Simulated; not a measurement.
Relaxation of CH3FSSn (7 atoms, charge 0, multiplicity 1), to a largest force component of 0.015 eV/Å in at most 40 steps.

Computed with an electronic-structure code, RKS PBE/def2-SVP.

```xyz
7
Properties=species:S:1:pos:R:3
C -0.814 -0.180 0.461
S 0.085 -1.506 -0.277
Sn 1.453 -0.028 -1.606
F 2.495 1.210 -0.416
H -0.185 0.526 1.005
H -1.371 0.456 -0.353
H -1.601 -0.547 1.141
```

Question: Where does it end, and by what steps?

Answer: The run converged. After 10 steps the energy has fallen by 0.707 eV; Sn3 moved furthest, 0.74 Å.

```json
{"step": "0", "energy less start (eV)": "0.0000", "largest force component (eV/Å)": "2.068", "accepted": "yes"}
{"step": "1", "energy less start (eV)": "-0.2683", "largest force component (eV/Å)": "1.152", "accepted": "yes"}
{"step": "2", "energy less start (eV)": "-0.3738", "largest force component (eV/Å)": "0.695", "accepted": "yes"}
{"step": "3", "energy less start (eV)": "-0.4841", "largest force component (eV/Å)": "0.902", "accepted": "yes"}
{"step": "4", "energy less start (eV)": "-0.5686", "largest force component (eV/Å)": "1.072", "accepted": "yes"}
{"step": "5", "energy less start (eV)": "-0.6416", "largest force component (eV/Å)": "0.592", "accepted": "yes"}
{"step": "6", "energy less start (eV)": "-0.6710", "largest force component (eV/Å)": "0.370", "accepted": "yes"}
{"step": "7", "energy less start (eV)": "-0.6998", "largest force component (eV/Å)": "0.176", "accepted": "yes"}
{"step": "8", "energy less start (eV)": "-0.7056", "largest force component (eV/Å)": "0.109", "accepted": "yes"}
{"step": "9", "energy less start (eV)": "-0.7065", "largest force component (eV/Å)": "0.015", "accepted": "yes"}
{"step": "10", "energy less start (eV)": "-0.7066", "largest force component (eV/Å)": "0.009", "accepted": "yes"}
```

```xyz
7
Properties=species:S:1:pos:R:3
C -0.822 -0.057 0.399
S -0.213 -1.294 -0.815
Sn 2.033 -0.428 -1.378
F 1.920 1.162 -0.171
H -0.057 0.727 0.567
H -1.751 0.398 0.004
H -1.049 -0.577 1.349
```

Whether the end is a true minimum wasn't checked by a vibrational analysis.

Run time: 35 s on 1 thread of Intel(R) Xeon(R) Platinum 8259CL CPU @ 2.50GHz (Skylake/Cascade Lake) (shared host), peak memory 0.16 GiB.
